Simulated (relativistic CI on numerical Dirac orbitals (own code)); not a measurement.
Slater and spin-orbit integrals, Ac11+

Computed by Dirac-Coulomb-Breit CI, orbitals from a KLI potential per configuration, model QED (radiative potential, 1s self-energy scaled to tabulated hydrogen-like ionisation energies), unscaled Slater integrals (own radial code, finite nucleus).

Slater integrals F^k, G^k are unscaled and averaged over j, outside the closed core [Kr] 4d10 4f14 5s2; ζ comes from projecting the Hamiltonian with its Breit term on Σ l·s of the shell.

- 5p6.5d9.6s: ζ(5d) = 20714, G^2(5d,6s) = 29596 cm⁻¹; <r>(5d) = 0.9235, <r^2>(5d) = 0.962, <r>(6s) = 1.414, <r^2>(6s) = 2.214 (bohr units).
- 5p6.5d9.5f: ζ(5d) = 20598, F^2(5d,5f) = 90780, F^4(5d,5f) = 59601, G^1(5d,5f) = 108800, G^3(5d,5f) = 68075, G^5(5d,5f) = 48892, ζ(5f) = 1539.2 cm⁻¹; <r>(5d) = 0.9252, <r^2>(5d) = 0.9654, <r>(5f) = 1.214, <r^2>(5f) = 1.68 (bohr units).
- 5p6.5d9.6p: ζ(5d) = 20903, F^2(5d,6p) = 56017, G^1(5d,6p) = 18183, G^3(5d,6p) = 17596, ζ(6p) = 59676 cm⁻¹; <r>(5d) = 0.9217, <r^2>(5d) = 0.9581, <r>(6p) = 1.592, <r^2>(6p) = 2.814 (bohr units).

In this model ζ of a weakly bound d, f or g electron outside closed shells comes out too small, for d by up to a factor of two or three and at times with the wrong sign; that of an outer p electron is too small as well.

Averages of the first 10 configurations, taken without configuration mixing, which lowers the lowest level and can move excited configurations by several eV; other configurations of the list can lie among them:

| Configuration | Parity | States | Average energy above the lowest level (eV) |
| --- | --- | --- | --- |
| 5p6.5d10 | even | 1 | 0.0 |
| 5p6.5d9.6s | even | 20 | 57.2 |
| 5p6.5d9.5f | odd | 140 | 93.2 |
| 5p6.5d9.6p | odd | 60 | 84.4 |
| 5p6.5d9.5g | even | 180 | 153.9 |
| 5p5.5d10.5f | even | 84 | 203.6 |
| 5p6.5d9.6d | even | 100 | 117.7 |
| 5p6.5d9.7s | even | 20 | 132.8 |
| 5p6.5d9.7p | odd | 60 | 144.9 |
| 5p6.5d9.6f | odd | 140 | 150.5 |

Run time: the run behind this took 0.97 s of wall time on one thread of Arm Neoverse V2. The host was shared with other jobs, which can slow a run.
